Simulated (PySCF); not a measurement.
HS$_{2}$, charge -1, singlet, at a GFN2-xTB geometry (a state made from the parent by changing its charge) (in this run its highest filled SCF level lies above zero, so its values depend strongly on the basis, on diffuse functions most of all). Base run: PBE/def2-SVP (PySCF).

Here is a job for PySCF.
```python
from pyscf import gto, scf, dft

mol = gto.M(
    atom='''
S     0.94876560   -0.46405471   -0.02036612
S    -0.84298599    0.49843737    0.01866237
H    -1.69247382   -0.55012270    0.02725995
''',
    basis='def2-svp',
    charge=-1,
    verbose=4,
)

mf = dft.RKS(mol)
mf.xc = 'pbe'
mf.kernel()
mf.analyze()
```

The base run was repeated with changes; each row names its change, and settings that it needs were set with it.

```tsv
change	ΔE vs base (mEh)	grid points	electrons on the grid
base	0.000	47568	34.00000
small_rho_cutoff = 0	0.000	47568	34.00000
grids.atom_grid = (150, 974)	-0.005	230944	34.00000
grids.atom_grid = (75, 302)	-0.004	42144	34.00000
grids.level = 2	-0.004	28864	34.00000
grids.level = 0	90.539	3872	33.98858
grids.prune = dft.gen_grid.sg1_prune	-0.041	17136	34.00015
grids.becke_scheme = stratmann	-0.005	47568	34.00000
grids.prune = dft.gen_grid.treutler_prune	0.000	45072	34.00000
grids.prune = off	0.000	84544	34.00000
grids.atom_grid = (50, 194)	0.010	19312	34.00002
```
